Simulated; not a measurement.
Reaction (ligand exchange at the Si–C bond): `[BH2][AlH][CH2][SiH3]` + `CC(=N)[SiH3]` → `C/C([SiH3])=N\[SiH3]` + `[BH2][AlH][CH3]`

Isolated molecules relaxed with PBE0-D4/def2-TZVP; ΔE leaves out vibrations. CBS: MP2 limit from def2 TZ/QZ plus the TZ coupled-cluster correction, frozen cores. DFT in def2-TZVPP. B3LYP here is the variant with VWN-RPA as its local correlation; programs differ in this. One conformer a species, not always the lowest.

```
             level  ΔE (kJ/mol)  difference from CCSD(T)/CBS
            PBE-D4        -13.7                         -1.2
           PBE0-D4        -12.4                          0.1
          B3LYP-D4        -22.2                         -9.7
            B2PLYP        -18.7                         -6.2
               PBE        -12.6                         -0.1
            r2SCAN        -15.3                         -2.8
              PBE0        -11.4                          1.1
             B3LYP        -20.7                         -8.2
     HF/def2-TZVPP        -21.5                         -9.0
    MP2/def2-TZVPP        -14.1                         -1.6
SCS-MP2/def2-TZVPP        -15.2                         -2.7
   CCSD/def2-TZVPP        -12.1                          0.4
     HF/def2-QZVPP        -21.9                         -9.4
SCS-MP2/def2-QZVPP        -16.0                         -3.5
      HF/CBS(def2)        -22.0                         -9.5
     MP2/CBS(def2)        -15.1                         -2.6
       CCSD(T)/CBS        -12.5                            0
```

Largest T1 diagnostic among the species: 0.013.

In def2-TZVPP, CCSD(T) changes the Hartree–Fock value by +10.0 kJ/mol (the triples alone add +0.6 kJ/mol) and MP2 changes it by +7.4 kJ/mol.

CCSD(T)/CBS has its own doubt, a few kJ/mol and more with outer-core shells, so smaller differences from it don't rank the levels.

Wall-clock times of runs on species here (9 to 14 atoms): PBE-D4/def2-TZVPP single point (4 runs), 1.9 to 3.9 s each; B3LYP-D4/def2-TZVPP single point (4 runs), 3.3 to 7.5 s each; MP2/def2-QZVPP single point (4 runs), 20 to 33 s each; CCSD(T)/def2-TZVPP single point (4 runs), 32 s to 9.5 min each. They ran on 2 to 4 threads of various Arm Neoverse and Intel Xeon processors. The hosts were shared with other jobs. The program was a development build.
